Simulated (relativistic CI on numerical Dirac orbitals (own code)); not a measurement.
# What each ingredient does to the levels of Bk83+

Base calculation: Dirac-Coulomb-Breit CI, separate exchange-only KLI orbitals for each configuration, model QED (radiative potential, 1s self-energy scaled to tabulated hydrogen-like ionisation energies), unscaled Slater integrals.

Configuration list (outside the closed core [Ne]): 3s²3p², 3s²3p3d, 3s3p³, 3s²3d², 3p⁴, 3s3p²3d, 3p²3d², 3s3p3d², 3p³3d, 3s²3d4s, 3s²3d4p, 3s²3p4s, 3s3p3d4s, 3s²3p4p, 3p³4s, 3s3p3d4p, 3s²3p4d, 3p³4p, 3s²3p4f, 3s3p²4s, 3p²3d4s, 3p²3d4p, 3s3p²4p, 3s3p²4d, 3s3p²4f, 3s²4s², 3s²3p5s, 3s²4s4p, 3s²3p5p, 3s²3p5d, 3s²3p5f, 3s²4p², 3s²3p5g, 3s3p4s², 3s3p4s4p, 3s3p²5s. Levels of other configurations are missing.

The lowest level and the first level of each name with at least 55 % of one term (blank where a level has no safe partner in the second run):

```
       Level  Base (eV)  Shift (eV)
  3s²3p² ³P0       0.00        0.00
  3s²3p² ³P1    1356.23       +1.80
  3s²3p² ¹D2    1368.25       +0.53
3s²3p3d ³F°2    1665.66       +3.23
  3s²3p² ³P2    2736.43       +1.87
  3s²3p² ¹S0    2765.29       -0.72
  3s3p³ ³D°3    2992.51       +3.79
  3s3p³ ³P°0    3003.55       +3.74
3s²3p3d ³P°0    3092.99       -2.57
 3s3p²3d ⁵D0    3264.16       +7.45
3s²3p3d ³F°4    3324.75       +3.29
3s²3p3d ³D°3    3367.76       -1.22
3s²3p3d ¹P°1    3384.26       -2.60
 3s3p²3d ³G5    3579.04       +3.64
```

At this charge energies of transitions that change n are usually good to better than 1 %, and those within a shell (Δn = 0) to a few per cent.

**Question.** One thing was changed in a second run, which moved the levels as shown. Which?
A. QED terms removed
B. configuration mixing switched off
C. valence Slater integrals scaled by 0.9
D. only the first 3 configurations
E. Breit term removed

**Answer.** C. Valence Slater integrals scaled by 0.9. Scaling acts on the splittings between terms and on the mixing, and leaves the fine structure of pure LS terms nearly alone; in jj coupling it moves the levels of one term differently.

LS names give the leading component of a level, which can be under half, so a name can repeat, a term be missing and a line seem to break the LS rules.

Of two timed runs behind this, the shorter took 4.3 s of wall time and the longer 4.4 s, on one thread (processor not recorded).
